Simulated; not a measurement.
Reactions of CH6FNSSi (`NC(F)([SiH3])S`).

Isolated molecules relaxed with PBE0-D4/def2-TZVP; ΔE leaves out vibrations. CCSD(T)/CBS is the MP2 limit (def2-TZVPP, def2-QZVPP) plus CCSD(T) − MP2 in def2-TZVPP, frozen cores. This one scheme is used for every species. Double bonds are as drawn, so ΔE can hold a change between cis and trans. DFT in def2-TZVPP. For Mg outer-core shells are correlated without core-valence functions, which leaves a few kJ/mol of doubt a bond. Each species was taken in one conformer, which may not be the lowest.

| reaction | r2SCAN-D4 (kJ/mol) | HF/CBS(def2) (kJ/mol) | PBE-D4 (kJ/mol) | ωB97M-V (kJ/mol) | CCSD(T)/CBS(def2) (kJ/mol) |
| --- | --- | --- | --- | --- | --- |
| `NC(F)([SiH3])S` + NH₃ → `NC(N)([SiH3])S` + H–F | 12 | 21 | 8 | 13 | 0 |
| `NC(F)([SiH3])S` + CH₄ → `CC(N)([SiH3])S` + H–F | -9 | -3 | -12 | -13 | -30 |
| `NC(F)([SiH3])S` + `CSCS` → `CSCS[SiH3]` + `NC(F)S` | -74 | -75 | -72 | -70 | -71 |
| `NC(F)([SiH3])S` + `[OH][Mg][F]` → `[F][Mg][O][SiH3]` + `NC(F)S` | -132 | -170 | -117 | -129 | -134 |
| `NC(F)([SiH3])S` + H₂O → `OC(F)([SiH3])S` + NH₃ | 6 | 3 | 8 | 9 | 13 |
| `NC(F)([SiH3])S` + `BN[SiH3]` → `BN([SiH3])[SiH3]` + `NC(F)S` | -49 | -70 | -42 | -50 | -53 |
| `NC(F)([SiH3])S` + H₂ → `NC(F)S` + SiH₄ | -32 | -71 | -29 | -33 | -32 |
| `NC(F)([SiH3])S` + `N/C(O)=N\C=O` → `N/C(O)=N\[SiH3]` + `NC(F)(S)C=O` | -8 | -31 | 2 | -12 | -17 |
| `NC(F)([SiH3])S` + `C=C=C(O)Cl` → `C=C=C(Cl)O[SiH3]` + `NC(F)S` | -95 | -124 | -83 | -94 | -97 |
| `NC(F)([SiH3])S` → `CS[SiH](N)F` | -402 | -428 | -378 | -400 | -412 |

Largest T1 diagnostic: 0.016, for `N/C(O)=N\C=O`.

Wall times of runs on species here (2 to 14 atoms): PBE-D4/def2-TZVPP single point (23 runs), 0.1 to 4.3 s each; B97M-V/def2-TZVPP single point (17 runs), 0.15 to 16 s each; MP2/def2-QZVPP single point (16 runs), 6 to 45 s each; CCSD(T)/def2-TZVPP single point (23 runs), 0.1 s to 13 min each. They ran on 2 to 4 threads of various AMD EPYC and Arm Neoverse processors (where recorded). Some hosts were shared, and the program was a development build.
